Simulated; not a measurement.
Polarisabilities and homonuclear dispersion coefficients (atomic units). Calculated with a radial shooting solver on a logarithmic mesh with Libxc functionals: scalar-relativistic Kohn-Sham, LB94 model potential, spin-polarised, spherical densities, finite nucleus; open shells are filled with parallel spins first (spin-orbit coupling, left out, can overturn this in heavy ions); Fermi nuclear charge, rms radius of each element as measured or else 0.836 A^(1/3) + 0.57 fm. Response by self-consistent Sternheimer equations with the Hartree and adiabatic LDA kernel, the relativistic mass of each level held fixed and spin-orbit coupling left out. For heavy and open-shell atoms this level of theory can miss by tens of per cent. "Uncoupled" leaves out the induced potential. Quadrupole and octupole values are given only where no p, d or f shell is open.

species   configuration  alpha1 (bohr^3)  alpha1, uncoupled  alpha2 (bohr^5)  alpha3 (bohr^7)     C6      C8  recommended alpha1
Au+      [Xe] 4f14 5d10            12.61              22.03            111.4            543.7  93.25    2180                   -
Cf+       [Rn] 5f10 7s1            39.20              67.53                -                -  335.1       -                   -
Gd2+       [Xe] 4f7 5d1            11.32              17.61                -                -  67.40       -                   -
Sr             [Kr] 5s2            142.4              251.9             3582            66830   1992  221000       197.2 +/- 0.2
Sr+            [Kr] 5s1            67.65              86.87             3825            10880  521.9   44400                   -
Pu         [Rn] 5f6 7s2            107.9              213.0                -                -      -       -          132 +/- 20

Recommended values: Schwerdtfeger and Nagle, table of static dipole polarisabilities (2023 update), measured or computed.

Cost: 6 timed runs behind this took 1.1 to 2.5 s of wall time each (median 1.8 s), on one thread (processor not recorded).
